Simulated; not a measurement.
Basis-set series for `CB(F)I`. Total charge 0; spin multiplicity 1. I: def2 effective core potential. The structure was optimised at the PBE0-D4/def2-TZVP level.

Z-matrix (Å, degrees):
```
C
B 1 1.551
H 1 1.093 2 110.7
H 1 1.095 2 109.7 3 116.5
H 1 1.092 2 112.1 3 -122.5
F 2 1.315 1 122.4 3 126.6
I 2 2.149 1 121.6 3 -53.9
```

| functional | basis | functions | energy (Eh) | HOMO (eV) | LUMO (eV) |
| --- | --- | --- | --- | --- | --- |
| PBE0-D4 | def2-SVP | 83 | -462.11438 | -7.55 | -0.80 |
| PBE0-D4 | def2-TZVPP | 185 | -462.31538 | -7.65 | -0.91 |
| ωB97M-V | def2-SVP | 83 | -462.19393 | -9.68 | 1.31 |
| ωB97M-V | def2-TZVPP | 185 | -462.40172 | -9.80 | 1.13 |

Task: Give the rows for def2-QZVPP. (Best estimate.)

Result: the program gave:
| functional | basis | functions | energy (Eh) | HOMO (eV) | LUMO (eV) |
| --- | --- | --- | --- | --- | --- |
| PBE0-D4 | def2-QZVPP | 343 | -462.32538 | -7.67 | -0.94 |
| ωB97M-V | def2-QZVPP | 343 | -462.41113 | -9.82 | 1.07 |

Positive LUMOs are unbound and depend on the basis.

Wall times of runs on this molecule (7 atoms): PBE0-D4/def2-SVP single point, 1.9 s; B97M-V/def2-TZVPP single point, 7 s; wB97M-V/def2-TZVPP single point, 11 s; PBE0-D4/def2-TZVP vibrational analysis, 2.4 min. They ran on 2 threads (processor not recorded). The program was a development build.
